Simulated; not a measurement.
Reactions of CH₅BClFSi (`B[Si](C)(F)Cl`).

Program: an electronic-structure code. Geometries: PBE0-D4/def2-TZVP. ΔE: electronic, gas phase. CBS: MP2 limit from def2 TZ/QZ plus the TZ coupled-cluster correction, frozen cores. This one scheme is used for every species. DFT in def2-TZVPP. B3LYP here is the variant with VWN-RPA as its local correlation; programs differ in this. Elements past krypton have def2 core potentials. For Se, Te outer-core shells are correlated without core-valence functions, which leaves a few kJ/mol of doubt a bond. Scalar relativity is left out up to krypton. One conformer a species, not always the lowest.

```tsv
reaction	ωB97M-V (kJ/mol)	B3LYP-D4 (kJ/mol)	B2PLYP (kJ/mol)	HF/CBS(def2) (kJ/mol)
`B[Si](C)(F)Cl` + `C=CCN` → `BNCC=C` + `C[SiH](F)Cl`	-193	-191	-195	-187
`B[Si](C)(F)Cl` + `CCO` → `BOCC` + `C[SiH](F)Cl`	-181	-180	-184	-185
`B[Si](C)(F)Cl` + `C=C([SiH3])S` → `BSC(=C)[SiH3]` + `C[SiH](F)Cl`	-134	-131	-134	-123
`B[Si](C)(F)Cl` + `NC[TeH]` → `BNC[TeH]` + `C[SiH](F)Cl`	-189	-188	-192	-182
`B[Si](C)(F)Cl` + `ClB(Cl)[SeH]` → `C[Se]B(Cl)Cl` + `B[SiH](F)Cl`	56	51	50	51
`B[Si](C)(F)Cl` + `CO[SiH2]N` → `BN[SiH2]OC` + `C[SiH](F)Cl`	-162	-159	-164	-165
`B[Si](C)(F)Cl` + `N=C=O` → `C[Si](F)(Cl)N=C=O` + BH₃	-127	-125	-128	-149
`B[Si](C)(F)Cl` + `CC(N)=O` → `BNC(C)=O` + `C[SiH](F)Cl`	-145	-141	-146	-149
`B[Si](C)(F)Cl` + H₂O → `C[Si](O)(F)Cl` + BH₃	-143	-138	-144	-163
`B[Si](C)(F)Cl` + `CC(N)F` → `CNC(C)F` + `B[SiH](F)Cl`	87	83	83	75
```

(1) Give the CCSD(T)/CBS values in the same order. (Best estimate.)

Largest T1 diagnostic: 0.018, for `N=C=O`.

## Answers

(1) The calculation gave: -189, -177, -134, -186, 51, -159, -126, -144, -137, 85 kJ/mol.

Wall-clock times of runs on species here (3 to 13 atoms): PBE0-D4/def2-TZVPP single point (24 runs), 0.2 to 6 s each on 2 to 4 threads, plus one NVIDIA H100 GPU for one of the runs; PBE0-D4/def2-TZVP vibrational analysis (17 runs), 0.8 s to 2.9 min each on 2 to 4 threads, plus one NVIDIA H100 GPU for one of the runs. They ran on various AMD EPYC and Arm Neoverse processors (where recorded). Some hosts and some GPUs were shared, so the times are rough. The program was a development build.
